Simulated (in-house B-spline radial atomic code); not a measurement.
# Ionising Mt8+ with different functionals

Computed with a B-spline radial code for spherical atoms: four-component Dirac-Coulomb Hamiltonian, Fermi nucleus of rms radius 6.01962 fm, spin-restricted, spherical fractional occupations for the functionals. The ionisation energy is the difference of two self-consistent energies, [Rn] 5f14 6d1 → [Rn] 5f14, without Breit or QED terms; ε is the level of the shell that loses the electron (mean over j). The electron is taken from both j subshells in proportion to 2j + 1, so the result is a j average, not the step between ground levels.

Hybrids are left out here: with spherical fractional occupations of an open shell their exact exchange keeps a self-interaction that integer-occupation calculations don't have.

```
           method  rung  ΔSCF (eV)  -ε(6d) (eV)
         LDA VWN5   LDA     108.26       100.88
 relativistic LDA   LDA     108.25       100.87
         LDA PW92   LDA     108.25       100.87
LDA exchange-only   LDA     106.56        99.18
              PBE   GGA     107.75       100.37
           PBEsol   GGA     107.79       100.42
             BLYP   GGA     107.80       100.39
             RPBE   GGA     107.61       100.23
             PW91   GGA     107.90       100.51
             BP86   GGA     107.78       100.45
             AM05   GGA     107.79       100.44
             OLYP   GGA     107.87       100.45
```

How do they compare with the NIST value?

NIST lists 109 eV ± 2.2 (tabulated theory, ground level to ground level). Errors run from -2.44 to -0.74 eV; all lie within about twice that uncertainty, so the table can't rank the methods.

Run times: 12 timed runs behind this needed 2.5 to 2.9 s of wall time each (median 2.6 s), on one thread (processor not recorded).
